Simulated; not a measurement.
All-electron atom: U III in [Rn] 5f4.

All-electron calculation, scalar-relativistic Kohn-Sham, r2SCAN, spin-polarised, spherical densities, finite nucleus; open shells are filled with parallel spins first (spin-orbit coupling, left out, can overturn this in heavy ions); meta-GGA in the generalised Kohn-Sham scheme; Fermi nuclear charge, rms radius 5.8571 fm. Program: a radial shooting solver on a logarithmic mesh with Libxc functionals.

Energy parts (eV):
total: -760943.38
kinetic: 893704.69
electron-nucleus: -1924304.81
Hartree: 282503.71
exchange-correlation: -12846.97

Orbitals (lengths in bohr, moments of r in powers of bohr):
[
 {"orbital": "1s up", "occ.": "1", "eigenvalue (eV)": "-116059.4", "<r^2>": "0.0002620", "<1/r>": "122.6"},
 {"orbital": "1s down", "occ.": "1", "eigenvalue (eV)": "-116059.4", "<r^2>": "0.0002620", "<1/r>": "122.6"},
 {"orbital": "2s up", "occ.": "1", "eigenvalue (eV)": "-21744.71", "<r^2>": "0.003912", "<1/r>": "28.91"},
 {"orbital": "2s down", "occ.": "1", "eigenvalue (eV)": "-21744.73", "<r^2>": "0.003912", "<1/r>": "28.91"},
 {"orbital": "2p up", "occ.": "3", "eigenvalue (eV)": "-18076.28", "<r^2>": "0.003497", "<1/r>": "24.15"},
 {"orbital": "2p down", "occ.": "3", "eigenvalue (eV)": "-18076.29", "<r^2>": "0.003497", "<1/r>": "24.15"},
 {"orbital": "3s up", "occ.": "1", "eigenvalue (eV)": "-5511.391", "<r^2>": "0.02502", "<1/r>": "10.67"},
 {"orbital": "3s down", "occ.": "1", "eigenvalue (eV)": "-5510.939", "<r^2>": "0.02502", "<1/r>": "10.67"},
 {"orbital": "3p up", "occ.": "3", "eigenvalue (eV)": "-4489.151", "<r^2>": "0.02684", "<1/r>": "9.328"},
 {"orbital": "3p down", "occ.": "3", "eigenvalue (eV)": "-4488.683", "<r^2>": "0.02683", "<1/r>": "9.329"},
 {"orbital": "3d up", "occ.": "5", "eigenvalue (eV)": "-3597.294", "<r^2>": "0.02238", "<1/r>": "8.645"},
 {"orbital": "3d down", "occ.": "5", "eigenvalue (eV)": "-3596.944", "<r^2>": "0.02238", "<1/r>": "8.645"},
 {"orbital": "4s up", "occ.": "1", "eigenvalue (eV)": "-1419.160", "<r^2>": "0.1156", "<1/r>": "4.649"},
 {"orbital": "4s down", "occ.": "1", "eigenvalue (eV)": "-1418.936", "<r^2>": "0.1156", "<1/r>": "4.648"},
 {"orbital": "4p up", "occ.": "3", "eigenvalue (eV)": "-1083.945", "<r^2>": "0.1347", "<1/r>": "4.098"},
 {"orbital": "4p down", "occ.": "3", "eigenvalue (eV)": "-1083.794", "<r^2>": "0.1348", "<1/r>": "4.097"},
 {"orbital": "4d up", "occ.": "5", "eigenvalue (eV)": "-743.9492", "<r^2>": "0.1473", "<1/r>": "3.699"},
 {"orbital": "4d down", "occ.": "5", "eigenvalue (eV)": "-743.7695", "<r^2>": "0.1473", "<1/r>": "3.698"},
 {"orbital": "4f up", "occ.": "7", "eigenvalue (eV)": "-384.2220", "<r^2>": "0.1474", "<1/r>": "3.351"},
 {"orbital": "4f down", "occ.": "7", "eigenvalue (eV)": "-383.8428", "<r^2>": "0.1473", "<1/r>": "3.351"},
 {"orbital": "5s up", "occ.": "1", "eigenvalue (eV)": "-323.1600", "<r^2>": "0.5019", "<1/r>": "2.080"},
 {"orbital": "5s down", "occ.": "1", "eigenvalue (eV)": "-321.8203", "<r^2>": "0.4994", "<1/r>": "2.087"},
 {"orbital": "5p up", "occ.": "3", "eigenvalue (eV)": "-220.2918", "<r^2>": "0.6379", "<1/r>": "1.797"},
 {"orbital": "5p down", "occ.": "3", "eigenvalue (eV)": "-218.3403", "<r^2>": "0.6338", "<1/r>": "1.805"},
 {"orbital": "5d up", "occ.": "5", "eigenvalue (eV)": "-110.5391", "<r^2>": "0.8964", "<1/r>": "1.488"},
 {"orbital": "5d down", "occ.": "5", "eigenvalue (eV)": "-107.9386", "<r^2>": "0.8905", "<1/r>": "1.496"},
 {"orbital": "5f up", "occ.": "4", "eigenvalue (eV)": "-13.8949", "<r^2>": "2.857", "<1/r>": "0.8921"},
 {"orbital": "5f down", "occ.": "0", "eigenvalue (eV)": "-11.0437", "<r^2>": "3.078", "<1/r>": "0.8779"},
 {"orbital": "6s up", "occ.": "1", "eigenvalue (eV)": "-59.9650", "<r^2>": "2.474", "<1/r>": "0.8843"},
 {"orbital": "6s down", "occ.": "1", "eigenvalue (eV)": "-57.3959", "<r^2>": "2.536", "<1/r>": "0.8726"},
 {"orbital": "6p up", "occ.": "3", "eigenvalue (eV)": "-35.3737", "<r^2>": "3.736", "<1/r>": "0.7056"},
 {"orbital": "6p down", "occ.": "3", "eigenvalue (eV)": "-33.4445", "<r^2>": "3.850", "<1/r>": "0.6929"}
]

The highest occupied level is 5f up at -13.895 eV. Spin moment in Bohr magnetons: 4. The density falls to 0.001 e/bohr^3 at r = 3.81 bohr.

The run behind this took 0.29 s of wall time on one thread (processor not recorded).
